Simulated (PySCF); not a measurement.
Does the structure fit the spectrum?

A compound C₄H₁₁FOSi gives the data below (simulated from a calculation) and was assigned the structure `CO[SiH2]C(C)(C)F`.

¹³C{¹H} NMR (computed): δ 71.2 (CH), 28.0 (CH3), 27.8 (CH3), -0.4 (CH3).

¹H NMR (400 MHz, computed): δ 5.03 (m, 1H), 4.25 (m, 1H), 1.40 (d, 3H), 1.27 (d, 3H), 0.19 (m, 3H).

PySCF calculation with NMR shieldings at PBE0/pcSseg-1/GIAO and GFN2-xTB geometry; gas phase, one averaged value for each set of equivalent atoms, no relativistic terms, a single conformation.

Shifts are taken against calculated references (same method and geometry level): ¹H, ¹³C vs TMS.

Question: Compare with the shifts computed for the proposed structure, pairing carbons in order of shift.

Answer: Mapped SMILES: `[CH3:1][O:2][SiH2:3][C:4]([CH3:5])([CH3:6])[F:7]`. Each H is labelled by its parent atom.

| atom | computed for proposal | given list | difference |
| --- | --- | --- | --- |
| C4 | 93.3 | 71.2 | +22.1 |
| C1 | 54.4 | 28.0 | +26.4 |
| C5 | 26.0 | 27.8 | -1.8 |
| C6 | 26.0 | -0.4 | +26.4 |

The rms difference is 21.7 ppm and the largest +26.4 ppm at C1 (methyl carbon bonded to O). The proposal also would give 3 carbon signals, not 4. The carbon types in order of shift don't match either: C, CH3, CH3, CH3 for the proposal against CH, CH3, CH3, CH3 in the data. The proposal doesn't fit.

Question: Which isomer fits?

Answer: `CC(C)O[Si@H](C)F`.

Carbon types of the structure: 1 × CH, 3 × CH3, leaving 1 H on heteroatoms. δC 71.2: sp3 CH bonded to O; pulled downfield by the heteroatom. δC -0.4: methyl carbon bonded to Si; an electropositive neighbour leaves it electron-rich and shielded. δH 4.25: hydrogen on an sp3 CH bonded to O; its carbon carries O, which withdraws density. δH 0.19: hydrogen on a methyl carbon bonded to Si; an electropositive neighbour shields it, as in TMS itself.

Other isomers checked: CC(C)(CF)O[SiH3] (rms 28.9 ppm).

The data come from this structure; uniqueness wasn't tested.

Splittings by ¹⁹F in the carbon and heteronuclear signals aren't shown, as no couplings were computed. Shifts are as computed. Against solution values, carbons near 30 ppm lie about +3 ppm off and those near 130 ppm about +5 ppm. Of 1211 compounds with measured shifts, 218 miss one by over three times the rms of a fit or turn the order of signals round; such compounds aren't used in these exercises. Multiplicities follow the n + 1 count of equivalent neighbours, as no J values were calculated; m marks all less simple cases, F and P coupling included.

Cost: 3 timed runs behind this (PBE0/pcSseg-1 NMR shielding; inputs of 18 atoms) needed 27 to 35 s of wall time each, on one thread of Intel Xeon Platinum 8581C. The hosts were shared, so the times are rough.
